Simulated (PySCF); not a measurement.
Screening by computed properties: pick the candidate that meets the target.

Each SMILES stands for a single optimised conformer of the isolated species, non-relativistic unless stated. Electronic properties by PySCF.

Dipoles, sizes and rotational constants follow the conformer. The torsions of the flexible species, by atom-mapped SMILES:
- `[CH2:1]=[CH:2][c:3]1[cH:4][pH:5][cH:6][c:7]1[CH3:8]`: C1–C2–C3–C4 -5°
- `[CH2:1]=[CH:2][SiH2:3][PH:4][SiH2:5][F:6]`: C1–C2–Si3–P4 -141°, C2–Si3–P4–Si5 167°, Si3–P4–Si5–F6 -173°
- `[cH:1]1[cH:2][cH:3][p:4]([CH:5]2[CH2:6][CH2:7]2)[cH:8]1`: C3–P4–C5–C6 169°
- `[CH2:1]=[CH:2][CH:3]=[C:4]=[P:5][CH:6]1[CH2:7][CH2:8]1`: C1–C2–C3–C4 -177°, C4–P5–C6–C7 36°
- `[F:1]/[C:2]([SiH3:3])=[CH:4]/[SiH2:5][PH2:6]`: C2–C4–Si5–P6 77°, H–P6–Si5–C4 -74°, H–P6–Si5–C4 -167°
- `[F:1][Si@@H:2]([PH2:3])/[CH:4]=[CH:5]/[SiH3:6]`: F1–Si2–C4–C5 178°, H–P3–Si2–F1 85°, H–P3–Si2–F1 177°

Question: Wanted: static isotropic polarisability between 105 au and 109 au (B3LYP/def2-SVPD) and electronic spatial extent ⟨r²⟩ about the centre of nuclear charge above 1440 bohr² (B3LYP/def2-SVPD), at GFN2-xTB geometries. Which candidate meets both?
A. `C=CC=C=PC1CC1`
B. `n1c(ncn1[SiH3])[SiH3]`
C. `[CH2+]c1ccnc(C)c1`
D. `C=Cc1c[pH]cc1C`
E. `c1ccp(C2CC2)c1`
F. `C=C[SiH2]P[SiH2]F`

Answer: F. Computed values:
| species | static isotropic polarisability | electronic spatial extent ⟨r²⟩ about the centre of nuclear charge |
| --- | --- | --- |
| [CH2+]c1ccnc(C)c1 | 88.1 au | 909 bohr² |
| n1c(ncn1[SiH3])[SiH3] | 95.4 au | 1378 bohr² |
| c1ccp(C2CC2)c1 | 103.0 au | 1166 bohr² |
| C=C[SiH2]P[SiH2]F | 107.5 au | 1724 bohr² |
| C=Cc1c[pH]cc1C | 110.1 au | 1219 bohr² |
| C=CC=C=PC1CC1 | 120.3 au | 1495 bohr² |

Question: Wanted: dipole moment below 1.7 D (B3LYP/def2-SVPD) and HOMO–LUMO gap below 5.9 eV (B3LYP/def2-SVPD), at GFN2-xTB geometries. Which candidate meets both?
A. `F/C([SiH3])=C/[SiH2]P`
B. `[SiH3]c1ncn([SiH3])n1`
C. `C=C[SiH2]P[SiH2]F`
D. `Cc1c[pH]cc1C=C`
E. `F[Si@@H](P)/C=C/[SiH3]`
F. `Cc1cccpc1C`

Answer: D. Computed values:
| species | dipole moment | HOMO–LUMO gap |
| --- | --- | --- |
| Cc1c[pH]cc1C=C | 1.13 D | 4.40 eV |
| F/C([SiH3])=C/[SiH2]P | 1.53 D | 5.93 eV |
| Cc1cccpc1C | 1.84 D | 5.21 eV |
| F[Si@@H](P)/C=C/[SiH3] | 2.13 D | 5.83 eV |
| C=C[SiH2]P[SiH2]F | 2.65 D | 6.30 eV |
| [SiH3]c1ncn([SiH3])n1 | 3.07 D | 6.94 eV |

Question: Wanted: lowest triplet excitation (Tamm–Dancoff) below 2.7 eV (TDA B3LYP/def2-SVPD) and HOMO energy below -7.5 eV (B3LYP/def2-SVPD), at GFN2-xTB geometries. Which candidate meets both?
A. `CC1=CC=CP=C1C`
B. `P[SiH2]/C=C(/F)[SiH3]`
C. `c1ccp(C2CC2)c1`
D. `[SiH3]c1ncn([SiH3])n1`
E. `[CH2+]c1ccnc(C)c1`
F. `C=C[SiH2]P[SiH2]F`
G. `C=Cc1c[pH]cc1C`

Answer: E. Computed values:
```csv
species,lowest triplet excitation (Tamm–Dancoff),HOMO energy
[CH2+]c1ccnc(C)c1,0.90 eV,-12.10 eV
C=Cc1c[pH]cc1C,2.50 eV,-6.12 eV
c1ccp(C2CC2)c1,2.93 eV,-6.39 eV
CC1=CC=CP=C1C,3.25 eV,-6.64 eV
P[SiH2]/C=C(/F)[SiH3],3.94 eV,-7.21 eV
C=C[SiH2]P[SiH2]F,4.34 eV,-7.32 eV
[SiH3]c1ncn([SiH3])n1,4.66 eV,-7.68 eV
```

Timing: 9 timed runs behind this (TDDFT B3LYP/def2-SVPD; inputs of 14 to 17 atoms) took 29 to 94 s of wall time each (median 51 s), on one thread of various AMD EPYC and Arm Neoverse processors (where recorded). Some hosts were shared, so the times are rough.
